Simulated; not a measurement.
Rf XXV, configuration [Hg] (not the ground configuration). All-electron calculation, Dirac Kohn-Sham, PBE, spin-unpolarised, spherical densities, finite nucleus; Fermi nuclear charge, rms radius 5.95 fm (estimated from 0.836 A^(1/3) + 0.57 fm). Program: a radial shooting solver on a logarithmic mesh with Libxc functionals.

Radial electron density D(r) = 4 pi r^2 rho(r):

r (bohr),D(r) (e/bohr)
0.001257,59.38
0.001452,68.97
0.001663,78.96
0.001905,89.79
0.002183,101.3
0.002501,113.3
0.002888,126.3
0.003309,138.3
0.003791,149.6
0.004343,159.5
0.005016,167.9
0.005747,173.3
0.006584,175.6
0.007543,174.8
0.008642,171.1
0.009981,164.8
0.01143,158.2
0.0131,152.7
0.01501,150.3
0.0172,152.8
0.01986,161.5
0.02275,174.5
0.02607,189.3
0.02986,201.8
0.03421,207.6
0.03951,203.8
0.04527,192.3
0.05186,178.8
0.05942,170.9
0.06808,174.3
0.07862,188.8
0.09007,203.3
0.1032,206.0
0.1182,190.7
0.1355,163.6
0.1564,139.8
0.1792,135.6
0.2053,146.7
0.2352,156.4
0.2695,148.4
0.3113,119.4
0.3566,87.11
0.4086,64.86
0.4681,55.43
0.5406,50.97
0.6193,43.85
0.7096,32.72
0.8129,20.98
0.9314,11.68
1.076,5.362
1.232,2.132
1.412,0.6644
1.617,0.1507
1.853,0.02320
2.14,0.001950
2.452,0.0001099

D(r) has 4 maxima, at r = 0.00680, 0.0350, 0.0984, 0.239 bohr, and minima at 0.0151, 0.0614, 0.172 bohr, inside which lie 2.17, 10.73, 30.10 electrons.

Time and hardware: the calculation behind this took 0.21 s of wall time on one thread (processor not recorded).
